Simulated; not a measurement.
Vertical singlet–triplet gap (eV) of eight silicon and germanium compounds: PBE beside CAM-B3LYP, computed with an electronic-structure code for isolated molecules in the bases named; differences from unrounded values. The eight are the first of their class met in an unordered collection, after screening for sound electronic states; none was chosen by its value. Functionals give these values as differences of separate SCF runs (ΔSCF), EOM-CCSD as a root; each molecule has one DFT geometry for both levels.

| molecule | basis | CAM-B3LYP | PBE | difference |
|---|---|---|---|---|
| B(Cl)(OMe)(SiH3) (CH6BClOSi), SMILES COB([SiH3])Cl | def2-SVPD | 4.95 | 4.47 | -0.48 |
| difluoro(fluorosilyl)silane (F3H3Si2), SMILES F[SiH2][SiH](F)F | def2-SVPD | 5.65 | 4.95 | -0.70 |
| B(GeH3)(OH)2 (BGeH₅O₂), SMILES O[B](O)[GeH3] | def2-SVPD | 5.76 | 5.25 | -0.50 |
| ClH6NOSi2, SMILES O[Si@H](Cl)N[SiH3] | def2-TZVPD | 6.34 | 5.64 | -0.69 |
| GeH6O2Si, SMILES [OH][GeH]([OH])[SiH3] | def2-SVPD | 6.20 | 5.49 | -0.71 |
| C3H7NSi, SMILES C(=C=C)N[SiH3] | def2-SVPD | 3.93 | 3.59 | -0.35 |
| C3H10Si2, SMILES [SiH3][C@H]1C[C@@H]1[SiH3] | def2-SVPD | 7.71 | 6.77 | -0.94 |
| C2H9ClOSi2, SMILES O([SiH2]C)[Si@@H](C)Cl | def2-SVPD | 7.74 | 6.51 | -1.23 |

PBE lies below CAM-B3LYP in 8 and above it in 0 of the eight; the mean signed difference is -0.70 and the largest -1.23 eV.
